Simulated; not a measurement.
Reactions of `CC(C)[Si](Cl)(Cl)Cl`.

Program: an electronic-structure code. Geometries: PBE0-D4/def2-TZVP. ΔE: electronic, gas phase. CCSD(T)/CBS adds triple-zeta CCSD(T) − MP2 to the extrapolated MP2 energy (def2 sets, frozen cores). This one scheme is used for every species. Functionals use def2-TZVPP. For Br outer-core shells are correlated without core-valence functions, which leaves a few kJ/mol of doubt a bond. Scalar relativity is left out up to krypton. One conformer a species, not always the lowest.

| reaction | CCSD(T)/CBS(def2) (eV) |
| --- | --- |
| `CC(C)[Si](Cl)(Cl)Cl` + `CC(C)CCCl` → silicon tetrachloride + `CC(C)CCC(C)C` | ? |
| `CC(C)[Si](Cl)(Cl)Cl` + `S[SiH2]Cl` → `Cl[SiH2]S[Si](Cl)(Cl)Cl` + propane | -0.52 |
| `CC(C)[Si](Cl)(Cl)Cl` + `C=CCN[SiH3]` → `C=CCN([SiH3])C(C)C` + trichlorosilane | 0.76 |
| `CC(C)[Si](Cl)(Cl)Cl` + `CO[Si](F)(F)F` → `F[Si](F)(F)O[Si](Cl)(Cl)Cl` + `CC(C)C` | -1.74 |
| `CC(C)[Si](Cl)(Cl)Cl` + boron trifluoride → `FB(F)[Si](Cl)(Cl)Cl` + `CC(C)F` | 2.47 |
| `CC(C)[Si](Cl)(Cl)Cl` + HBr → `Cl[Si](Cl)(Cl)Br` + propane | ? |
| `CC(C)[Si](Cl)(Cl)Cl` + `C=COB(O)O` → `C=CO[Si](Cl)(Cl)Cl` + `CC(C)B(O)O` | 0.35 |
| `CC(C)[Si](Cl)(Cl)Cl` + `C[S][Zn][CH](C)C` → `CC(C)[Si](Cl)(Cl)C(C)C` + `C[S][Zn][Cl]` | ? |
| `CC(C)[Si](Cl)(Cl)Cl` + `CCS` → `CCSC(C)C` + trichlorosilane | 0.51 |

Q: Fill in the missing values. (An estimate is asked.)

A: the program gave: `CC(C)[Si](Cl)(Cl)Cl` + `CC(C)CCCl` → silicon tetrachloride + `CC(C)CCC(C)C`: -1.01 eV; `CC(C)[Si](Cl)(Cl)Cl` + HBr → `Cl[Si](Cl)(Cl)Br` + propane: -0.75 eV; `CC(C)[Si](Cl)(Cl)Cl` + `C[S][Zn][CH](C)C` → `CC(C)[Si](Cl)(Cl)C(C)C` + `C[S][Zn][Cl]`: -0.78 eV.

Largest T1 diagnostic: 0.013, for `C[S][Zn][Cl]`.

Wall times of runs on species here (2 to 26 atoms): PBE0-D4/def2-TZVPP single point (26 runs), 0.35 to 18 s each on 2 to 6 threads, plus one NVIDIA H100 GPU for 11 of the runs; PBE0-D4/def2-TZVP vibrational analysis (18 runs), 3.5 s to 4.8 min each on 2 to 4 threads, plus one NVIDIA H100 GPU for 3 of the runs. They ran on various AMD EPYC, Arm Neoverse and Intel Xeon processors (where recorded). Some hosts and some GPUs were shared, so the times are rough. The program was a development build.
